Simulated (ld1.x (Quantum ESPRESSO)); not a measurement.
**Building the PAW potential for hydrogen (H) (LDA (PZ), non-relativistic).**

The input file (ld1.x (Quantum ESPRESSO) 7.5):

```
&input
   title='H', zed=1., rel=0, dft='PZ', iswitch=3,
   config='1s1 2p-2',
   nld=2, rlderiv=1.85, eminld=-2.0, emaxld=5.0, deld=0.02
 /
 &inputp
   pseudotype=3, lpaw=.true., tm=.true., lloc=-1, rcloc=1.60,
   nlcc=.false.,
   which_augfun='BESSEL', rmatch_augfun=0.75,
   file_pseudopw='H.UPF', file_wfcaegen='ae.wfc', file_wfcncgen='nc.wfc', file_beta='beta', file_chi='chi', file_wfcusgen='us.wfc'
 /
4
1S  1  0   1.00   0.00  1.20  1.70  0.0
1S  1  0   0.00   3.35  1.20  1.70  0.0
2P  2  1  -2.00   0.35  1.00  1.35  0.0
2P  2  1  -2.00   2.20  1.00  1.35  0.0
 &test
   configts(1)='1s1'
 /
```

Command:

```bash
ld1.x < H.in > H.out
```

Resulting log (shortened: banner, matrices, multipoles, cross overlaps and the repeated all-electron block are left out):

```
Program LD1 v.7.5
     --------------------------- All-electron run ----------------------------

     H

     atomic number is  1.00
     dft =PZ   lsd =0 sic =0 latt =0  beta=0.20 tr2=1.0E-14
     Exchange-correlation= PZ
                           (   1   1   0   0   0   0   0)
     mesh = 929 r(mesh) =  99.48432 a.u. xmin = -7.00 dx = 0.01250
     1 Ry =  13.60569312 eV

     n l     nl                  e(Ry)          e(Ha)          e(eV)
     1 0     1S 1( 1.00)        -0.4673        -0.2337        -6.3583

     final scf error:  5.8E-15 reached in  16 iterations

     Etot =      -0.891787 Ry,      -0.445894 Ha,     -12.133381 eV

     Ekin =       0.849662 Ry,       0.424831 Ha,      11.560243 eV
     Encl =      -1.841588 Ry,      -0.920794 Ha,     -25.056076 eV
     Eh   =       0.565562 Ry,       0.282781 Ha,       7.694865 eV
     Exc  =      -0.465424 Ry,      -0.232712 Ha,      -6.332414 eV

     normalization and overlap integrals

     s(1S/1S) =  1.000000  <r> =   1.6733  <r2> =    3.8158  r(max) =   1.0513

     ------------------------ End of All-electron run ------------------------

     --------------------- Generating PAW atomic setup --------------------

      Generating local potential from pseudized AE potential:
      Matching radius rcloc =   1.6000

      Local pseudo, rcloc= 1.608 Estimated cut-off energy=     8.93 Ry

      Computing core charge for PAW:
      Integrated core pseudo-charge :   0.00
      Wfc-us  1S rcutus= 1.690  Estimated cut-off energy=    16.28 Ry
      Wfc-us  1S rcutus= 1.690  Estimated cut-off energy=    40.39 Ry
      Wfc-us  2P rcutus= 1.350  Estimated cut-off energy=    37.99 Ry
      Wfc-us  2P rcutus= 1.350  Estimated cut-off energy=    40.34 Ry

     Required augmentation: BESSEL   radius:    0.750000
     Suggested rho cutoff for augmentation:  96.83 Ry

     Estimated PAW energy =   -0.891787 Ryd

     ------------------- End of pseudopotential generation -------------------

     Computing logarithmic derivative in   1.85664
     Computing logarithmic derivative in   1.85664
     Computing the partial wave expansion
     R is outside the sphere for l=    0 j= 0.00
     R is outside the sphere for l=    0 j= 0.00
     R is outside the sphere for l=    1 j= 0.00
     R is outside the sphere for l=    1 j= 0.00

     ---------------------- Testing the pseudopotential ----------------------

     H

     atomic number is  1.00   valence charge is  1.00
     dft = SLA  PZ   NOGX NOGC   lsd =0 sic =0 latt =0  beta=0.20 tr2=1.0E-14
     mesh = 929 r(mesh) =  99.48432 xmin = -7.00 dx = 0.01250

     n l     nl             e AE (Ry)        e PS (Ry)    De AE-PS (Ry)
     1 0     1S   1( 1.00)       -0.46732       -0.46732        0.00000

     eps = 9.9E-25  iter =  1

     Etot =      -0.891787 Ry,      -0.445894 Ha,     -12.133381 eV
     Etotps =    -0.891787 Ry,      -0.445894 Ha,     -12.133381 eV

     Ekin =       0.849663 Ry,       0.424831 Ha,      11.560254 eV
     Encl =      -1.841588 Ry,      -0.920794 Ha,     -25.056087 eV
     Ehrt =       0.565562 Ry,       0.282781 Ha,       7.694865 eV
     Ecxc =      -0.465424 Ry,      -0.232712 Ha,      -6.332414 eV

     ---------------------- End of pseudopotential test ----------------------
```

Generation and configuration tests took about 1.6 s on one core of a shared server CPU.

Transferability test of the new file with ld1.x, input:

```
&input
   title='H', zed=1., rel=0, dft='PZ', iswitch=2,
   config='1s1 2p-2'
 /
 &test
   file_pseudo='H.UPF', nconf=4,
   configts(1)='1s1',
   configts(2)='1s0.5',
   configts(3)='1s1', lsdts(3)=1,
   configts(4)='1s0.5', lsdts(4)=1
 /
```

```bash
ld1.x < H.test.in > H.test.out
```

Pseudopotential blocks of its output, shortened (energy terms left out):

```
     ---------------------- Testing the pseudopotential ----------------------

     n l     nl             e AE (Ry)        e PS (Ry)    De AE-PS (Ry)
     1 0     1S   1( 1.00)       -0.46732       -0.46732        0.00000

     eps = 9.9E-24  iter =  1

     Etot =      -0.891787 Ry,      -0.445894 Ha,     -12.133381 eV
     Etotps =    -0.891787 Ry,      -0.445894 Ha,     -12.133381 eV

     ---------------------- End of pseudopotential test ----------------------

          ---------------------- Testing the pseudopotential ----------------------

     n l     nl             e AE (Ry)        e PS (Ry)    De AE-PS (Ry)
     1 0     1S   1( 0.50)       -0.90668       -0.90668       -0.00001

     eps = 6.7E-15  iter =  6

     Etot =      -0.550405 Ry,      -0.275203 Ha,      -7.488647 eV
     Etotps =    -0.550409 Ry,      -0.275205 Ha,      -7.488702 eV
     dEtot_ae =       0.341382 Ry
     dEtot_ps =       0.341378 Ry,   Delta E=       0.000004 Ry

     ---------------------- End of pseudopotential test ----------------------

          ---------------------- Testing the pseudopotential ----------------------

     n l     nl             e AE (Ry)        e PS (Ry)    De AE-PS (Ry)
     1 0     1S   1( 1.00)       -0.53831       -0.53830       -0.00000
     1 0     1S   2( 0.00)       -0.16665       -0.16665        0.00001

     eps = 7.6E-16  iter =  7

     Etot =      -0.957701 Ry,      -0.478850 Ha,     -13.030185 eV
     Etotps =    -0.957702 Ry,      -0.478851 Ha,     -13.030193 eV
     dEtot_ae =      -0.065914 Ry
     dEtot_ps =      -0.065914 Ry,   Delta E=       0.000001 Ry

     ---------------------- End of pseudopotential test ----------------------

          ---------------------- Testing the pseudopotential ----------------------

     n l     nl             e AE (Ry)        e PS (Ry)    De AE-PS (Ry)
     1 0     1S   1( 0.50)       -0.98124       -0.98124       -0.00000
     1 0     1S   2( 0.00)       -0.63617       -0.63617       -0.00000

     eps = 7.3E-16  iter =  7

     Etot =      -0.578855 Ry,      -0.289427 Ha,      -7.875719 eV
     Etotps =    -0.578859 Ry,      -0.289429 Ha,      -7.875772 eV
     dEtot_ae =       0.312932 Ry
     dEtot_ps =       0.312929 Ry,   Delta E=       0.000004 Ry

     ---------------------- End of pseudopotential test ----------------------
```
